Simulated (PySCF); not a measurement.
## Bond length, frequency and bond energy of SiAt by level of theory

State: ²Π (doublet), unpaired electrons π ↑. Set-up: PySCF, scalar-relativistic core potentials, basis sets Si aug-cc-pV(D+d)Z, At aug-cc-pVDZ-PP with ECP60. De refers to Si + At in their high-spin ground configurations, without counterpoise correction. The functionals are run spin-unrestricted. A positive dipole means Si(−)At(+).

| Level | Re (Å) | ωe (cm⁻¹) | De (eV) | μ (D) |
| --- | --- | --- | --- | --- |
| UHF | 2.591 | 316 | 1.65 | -1.25 |
| UHF-MP2 | 2.569 | 325 | 2.66 | n/a |
| UHF-SCS-MP2 | 2.579 | 319 | 2.55 | n/a |
| UHF-CCSD | 2.581 | 319 | 2.48 | n/a |
| UHF-CCSD(T) | 2.584 | 317 | 2.61 | n/a |
| LDA | 2.539 | 333 | 3.74 | -0.14 |
| PBE | 2.572 | 320 | 3.20 | -0.18 |
| revPBE | 2.581 | 315 | 3.00 | -0.19 |
| r²SCAN | 2.561 | 326 | 3.03 | -0.22 |
| PBE0 | 2.552 | 331 | 3.01 | -0.37 |
| MN15 | 2.545 | 325 | 2.88 | -0.49 |

(1) Which functional lies closest to UHF-CCSD(T) in De, which farthest, and by how much do they differ from it?

(2) What does a quarter of exact exchange do here, going from PBE to PBE0?

(3) What does the step from GGA to meta-GGA do here, going from PBE to r²SCAN?

Correlated steps freeze 9 core orbitals. Correlated levels converge slowly with the basis: in double zeta they bind strong bonds too weakly, by up to about 1 eV, and carry superposition errors of some tenths. Spin–orbit coupling is left out, which matters for elements this heavy, above all for dissociation energies. The state is the lowest determinant that a PBE0 search found; another state may lie lower at other levels.

## Answers

(1) Closest is MN15 (-3.9 pm in Re, +2.5 % in ωe, +0.27 eV in De against UHF-CCSD(T) in the same basis), farthest LDA (-4.5 pm in Re, +5.0 % in ωe, +1.13 eV in De). CCSD(T) converges more slowly with the basis than the functionals do and binds too weakly in this one, so the order can change at the basis-set limit.

(2) PBE0 less PBE: -2.0 pm in Re, +3.4 % in ωe, -0.19 eV in De. Exact exchange removes part of the self-interaction that spreads semilocal densities, and in most molecules shortens and stiffens the bond and lowers De.

(3) r²SCAN less PBE: -1.1 pm in Re, +1.9 % in ωe, -0.17 eV in De.
